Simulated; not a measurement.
cis-[V(NH3)2(ox)2]- (C₄H₆N₂O₈V⁻) was relaxed with PBE-D4 (def2-SVP) in these states: charge -1 triplet, neutral doublet. The geometries follow in no particular order.

A:

```xyz
21

V    -0.131   -0.034    0.064
N     0.671   -0.173   -1.969
H     0.661    0.769   -2.387
H     0.011   -0.750   -2.512
H     1.605   -0.587   -2.090
N     1.765    0.803    0.773
H     1.595    1.167    1.723
H     2.187    1.567    0.227
H     2.445    0.035    0.861
O    -1.422   -1.265   -0.464
C    -1.243   -2.580   -0.279
O    -2.027   -3.464   -0.518
C     0.207   -2.811    0.301
O     0.673   -3.898    0.538
O     0.819   -1.629    0.482
O    -0.573    1.693   -0.603
C    -1.228    2.547    0.200
O    -1.589    3.661   -0.087
C    -1.469    1.878    1.611
O    -2.053    2.408    2.523
O    -0.905    0.663    1.606
```

B:

```xyz
21

V     0.076   -0.117   -0.040
N    -2.020    0.295    0.449
H    -2.007    0.071    1.456
H    -2.535   -0.453   -0.037
H    -2.505    1.187    0.288
N     0.527    1.992    0.350
H     1.532    1.987    0.574
H     0.040    2.589    1.028
H     0.415    2.367   -0.605
O    -0.704   -1.619   -0.987
C    -0.841   -1.543   -2.304
O    -1.241   -2.439   -3.031
C    -0.445   -0.116   -2.850
O    -0.584    0.190   -4.027
O     0.023    0.651   -1.890
O    -0.002   -0.681    1.880
C     1.139   -0.946    2.479
O     1.291   -1.273    3.649
C     2.359   -0.781    1.492
O     3.508   -1.033    1.817
O     1.974   -0.326    0.307
```

Task: Judge from the bond lengths which geometry belongs to which state (an estimate).

Result: A is the neutral doublet (V1–O15 1.903 Å, V1–O16 1.903 Å, V1–O21 1.860 Å); B is the charge -1 triplet (V1–O15 2.004 Å, V1–O16 2.003 Å, V1–O21 1.941 Å).

At PBE-D4/def2-SVP the highest occupied level of the charge -1 triplet lies above zero (up to 0.09 eV). By energy differences its removal costs 4.35 eV (vertical, to the charge 0 doublet, at PBE-QIDH/def2-TZVP), and other spins of that charge weren't run. The name describes the triplet; other states may take another shape.

Timing: of two timed runs behind this (PBE-D4/def2-SVP relaxation; inputs of 21 atoms), the shorter took 24 s of wall time and the longer 74 s, on one NVIDIA H100 GPU, with 2 threads of AMD EPYC 7R13. Launch command: `dft run in.yaml --threads 2 --pin off --events-out ev --progress --plain --max-ram 32768MiB --backend cuda --devices 0, --max-vram 18GiB`. The hosts and some GPUs were shared with other jobs. The program was a development build.
